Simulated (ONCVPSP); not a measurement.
Hardness and transferability of assorted potentials

Generated with ld1.x 7.5 (TM, RRKJ, ultrasoft, PAW), atompaw 4.2 or ONCVPSP 4.0.1. The cutoff is in Ry: for ld1.x and atompaw files where the sum of valence levels is converged to 10 mRy in a Bessel basis, for ONCV files where the hardest occupied wave has 1 mHa per electron of residual kinetic energy. The error is the largest all-electron minus pseudo excitation energy over each file’s own test configurations (ionisations up to +4, promotions, holes and added fractions of an electron), all of which were solved. The labels leave out finer settings (local radius, basis sizes, second energies), which also bear on the numbers. Spin-polarised tests are not counted. The rows are a selection from randomly drawn settings: files with unsolved tests, undetermined cutoffs or missed reference levels are left out.

A true bound ghost makes a file unfit for plane-wave use even where its test errors are small: the radial tests pick states by their node count and pass the ghost by.

```tsv
element	potential	cutoff (Ry)	largest error (meV)	bound ghosts
Li	ONCV, PBE, scalar-relativistic, rc 1.05/1.10/0.90 (spd), local smoothed, core correction no, reference 1s2 2s1, qcut 9.9/7.9/12.4, projectors 2/1/2	90	+612	none
Cl	ONCV, BLYP, scalar-relativistic, rc 1.15/1.55 (sp), local smoothed, core correction no, reference 3s2 3p5, qcut 6.2/5.8, projectors 2/1	32	+229	none
Rh	ONCV, PBE, scalar-relativistic, rc 1.50/1.50/1.20 (spd), local smoothed, core correction yes, reference 4s2 4p6 4d7 5s2, qcut 8.1/10.7/9.1, projectors 2/1/1	68	+52	none
La	ONCV, LDA (Perdew-Wang 92), scalar-relativistic, rc 2.70/2.95/1.25/2.60 (spdf), local smoothed, core correction yes, reference 4d10 5s2 5p6 5d1 6s2, qcut 3.8/5.6/14.2/4.8, projectors 2/2/3/2	135	-250	s
Os	ONCV, PBE, scalar-relativistic, rc 1.90/1.25/1.80 (spd), local smoothed, core correction no, reference 5s2 5p6 5d6 6s2, qcut 7.9/5.7/8.5, projectors 2/3/2	136	-12	none
Hg	ONCV, PBE, scalar-relativistic, rc 1.50/1.75/1.55 (spd), local smoothed, core correction no, reference 5s2 5p6 5d10 6s1, qcut 8.6/6.2/5.5, projectors 2/2/3	78	-15	none
```

(1) Fill in the row for U: ONCV, PBE, scalar-relativistic, rc 2.60/3.00/4.00/1.20 (spdf), local smoothed, core correction no, reference 5f3 6s2 6p6 6d1.5 7s1.5, qcut 4.6/3.9/4.4/9.1, projectors 3/1/2/1.

(2) Fill in the row for N: ONCV, PBE, scalar-relativistic, rc 1.05/2.00 (sp), local smoothed, core correction yes, reference 2s2 2p3, qcut 7.9/5.7, projectors 3/2.

Answers

(1) cutoff 233 Ry, largest error -48 meV, bound ghosts: s, p.

(2) cutoff 49 Ry, largest error +2669 meV, bound ghosts: none.

Time and hardware: 8 timed runs behind this needed 1.8 to 5.9 s of wall time each (median 3.8 s), on one thread (processor not recorded).
